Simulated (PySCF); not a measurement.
## Steps of a relaxation of Bi(OH)3(NH3)

Bi(OH)3(NH3) (singlet). PySCF 2.14.0, RKS PBE0, Bi def2-SVP with ECP60, O def2-SVP, H def2-SVP, N def2-SVP; non-relativistic Hamiltonian with scalar-relativistic core potentials where named; density fitting; no spin-orbit coupling. Origin of the start: template. Columns: position (Å) and force (eV/Å). Energies are counted from the last step; some of the 60 steps are shown. Forces carry noise of the integration grid, about 0.01 to 0.03 eV/Å.

Run from Python with OMP_NUM_THREADS=2. Where DIIS fails, smearing, a level shift and second-order steps follow.
It took 4.7 min on 2 threads of Arm Neoverse V1, with other jobs on the host, from the converged density of the start.

```xyz
11
step 0  E = 2.687 eV
Bi    0.0126   -0.0117    0.0099     0.85   -0.79    0.99
O     1.1812    1.1569    1.1785     1.31    1.57    1.33
H     1.7008    1.4290    1.9456    -0.12   -0.29   -0.12
O    -1.1560   -1.1803    1.1785    -1.51   -1.41    1.22
H    -1.6756   -1.4524    1.9456     0.32    0.15   -0.11
O     1.1812   -1.1803   -1.1587     1.37   -1.40   -1.56
H     1.7008   -1.9474   -1.4308    -0.09    0.07    0.29
N    -1.3499    1.3508   -1.3526    -1.99    1.95   -1.87
H    -1.9631    1.9640   -0.8156    -0.14    0.14    0.07
H    -0.8129    1.9640   -1.9658     0.11    0.11   -0.11
H    -1.9631    0.8138   -1.9658    -0.12   -0.10   -0.12
```

```xyz
11
step 20  E = 0.418 eV
Bi    0.1173   -0.1421   -0.0743     0.12   -0.10   -0.01
O     1.0587    0.8403    1.5264     0.36   -0.25    0.07
H     1.8966    0.3753    1.7155    -0.39    0.24   -0.12
O    -0.6787   -1.6762    1.1206    -0.01    0.08    0.31
H    -0.5612   -1.4459    2.0593     0.00   -0.04   -0.35
O     1.7648   -1.3362   -0.6078    -0.10    0.01    0.14
H     1.6830   -2.1431   -0.0758     0.01    0.05   -0.06
N    -1.9453    1.9147   -1.8405    -0.11    0.15   -0.15
H    -2.4540    2.6397   -1.3300     0.05   -0.06    0.02
H    -1.3692    2.4278   -2.5118     0.01   -0.05    0.06
H    -2.6555    1.4517   -2.4124     0.06   -0.02    0.07
```

```xyz
11
step 39  E = 0.208 eV
Bi    0.3703   -0.3291   -0.7969    -0.36   -0.17    0.28
O     0.6539    1.0692    0.7315     0.23    0.20   -0.01
H     1.5128    0.8391    1.1184    -0.10   -0.05    0.05
O    -1.0505   -1.3243    0.3989     0.06    0.44    0.41
H    -1.0288   -0.8119    1.2406     0.02   -0.41   -0.72
O     1.9827   -1.4699   -0.0702     0.57    0.70   -0.58
H     1.6988   -2.2224    0.4311    -0.39   -0.69    0.60
N    -1.6177    1.5856   -1.2716     0.17   -0.05   -0.27
H    -2.0046    2.1602   -0.5363     0.01    0.15    0.56
H    -1.2428    2.2425   -1.9498     0.14    0.17   -0.14
H    -2.4177    1.1670   -1.7266    -0.35   -0.28   -0.19
```

Q: Where does the relaxation end?

A: It stopped unconverged at step 59:
```xyz
11
step 59  E = 0
Bi    0.4402   -0.4063   -0.9698
O     0.5885    1.1613    0.4359
H     1.3090    0.9184    1.0386
O    -1.1078   -1.3511    0.0792
H    -1.1906   -0.8763    0.9172
O     1.9619   -1.4399    0.0886
H     1.5368   -1.9770    0.7743
N    -1.5058    1.5196   -1.2754
H    -1.2153    1.9076   -0.3672
H    -1.4960    2.2756   -1.9637
H    -2.4644    1.1742   -1.1885
```
